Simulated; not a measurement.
All-electron atom: Pu89+ in [He] 2s2 2p1. All-electron calculation, Dirac Kohn-Sham, BLYP, spin-unpolarised, spherical densities, finite nucleus; open shells fill j = l - 1/2 first; Fermi nuclear charge, rms radius 5.8948 fm. Program: a radial shooting solver on a logarithmic mesh with Libxc functionals.

Radial electron density D(r) = 4 pi r^2 rho(r):

r (bohr)  D(r) (e/bohr)
0.001124          28.48
0.001237          32.09
0.001351          35.73
0.001487          40.08
0.001624          44.42
0.001787          49.55
0.001967          55.09
0.002148          60.52
0.002365          66.81
0.002603          73.44
0.002842          79.76
0.003129          86.85
0.003417          93.44
0.003761          100.6
0.00414           107.6
0.004521          113.7
0.004976          119.8
0.005434          124.7
0.005981          129.1
0.006584          132.2
0.00719           133.8
0.007914          133.9
0.008711          132.3
0.009513          129.1
0.01047           123.9
0.01143           117.6
0.01259           109.5
0.01385           100.3
0.01513           91.49
0.01665           81.98
0.01833           73.21
0.02002           66.32
0.02204           60.52
0.02406           56.98
0.02649           55.08
0.02916           54.95
0.03184           55.90
0.03505           57.37
0.03827           58.37
0.04212           58.30
0.04637           56.41
0.05063           52.82
0.05574           46.98
0.06135           39.61
0.067             32.17
0.07375           24.09
0.08053           17.37
0.08864           11.30
0.09758           6.765
0.1066            3.902
0.1173            1.947
0.1291           0.8717
0.141            0.3763
0.1552           0.1330
0.1695          0.04538
0.1865          0.01216

D(r) has 2 maxima, at r = 0.00760, 0.0402 bohr, and minima at 0.0280 bohr, inside which lie 2.39 electrons.

The calculation behind this took 0.03 s of wall time on one thread (processor not recorded).
